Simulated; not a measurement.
Z-matrix (Å, degrees):
```
C
Ga 1 1.957
H 1 1.090 2 112.0
H 1 1.093 2 109.6 3 -120.9
H 1 1.092 2 109.8 3 121.3
S 2 2.214 1 121.3 3 3.6
C 2 1.990 1 125.5 3 -176.5
H 6 1.343 2 94.6 1 0.0
F 7 1.394 2 110.6 1 0.4
H 7 1.095 2 111.4 1 120.6
H 7 1.095 2 111.4 1 -119.8
```

Total charge 0; spin multiplicity 1.

Problem. List the B3LYP/def2-TZVPP orbital energies in eV. (Estimate.)

Solution. The calculation gave: Occupied: -10137.85, -2417.67, -1249.62, -1106.87, -1106.77, -1106.74, -671.14, -278.56, -276.67, -215.68, -160.23, -160.14, -160.07, -149.67, -103.12, -102.89, -102.80, -32.37, -22.98, -22.83, -22.78, -22.76, -22.74, -19.55, -18.79, -18.52, -13.35, -13.15, -12.79, -11.28, -11.16, -11.15, -10.38, -9.56, -7.98, -7.57, -7.33. Lowest empty: -1.14, -0.13, 0.22, 0.92, 1.28, 2.50, 2.67, 2.83.

B3LYP here is the variant with VWN-RPA as its local correlation; programs differ in this.
